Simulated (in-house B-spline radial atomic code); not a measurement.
Ionising Fr VIII (Fr7+) with different functionals

Computed with an all-electron radial atomic-structure program (B-spline basis): four-component Dirac-Coulomb Hamiltonian, Fermi nucleus of rms radius 5.6951 fm, spin-restricted, spherical fractional occupations for the functionals. The ionisation energy is the difference of two self-consistent energies, [Xe] 4f14 5d10 6s2 → [Xe] 4f14 5d10 6s1, without Breit or QED terms; ε is the level of the shell that loses the electron (mean over j).

Hybrids are left out here: with spherical fractional occupations of an open shell their exact exchange keeps a self-interaction that integer-occupation calculations don't have.

```
           method  rung  ΔSCF (eV)  -ε(6s) (eV)
         LDA VWN5   LDA     109.97       103.02
 relativistic LDA   LDA     109.73       102.79
         LDA PW92   LDA     109.97       103.01
LDA exchange-only   LDA     108.34       101.38
              PBE   GGA     109.33       102.39
           PBEsol   GGA     109.40       102.50
             BLYP   GGA     109.45       102.47
             RPBE   GGA     109.10       102.18
             PW91   GGA     109.48       102.54
             BP86   GGA     109.48       102.59
             AM05   GGA     109.42       102.52
             OLYP   GGA     109.14       102.24
```

**Question.** How do they compare with the NIST value?

**Answer.** NIST lists 106 eV ± 2.1 (tabulated theory, ground level to ground level). Errors run from +2.34 to +3.97 eV; all lie within about twice that uncertainty, so the table can't rank the methods.

Run times: 12 timed runs behind this took 2.2 to 2.6 s of wall time each (median 2.2 s), on one thread (processor not recorded).
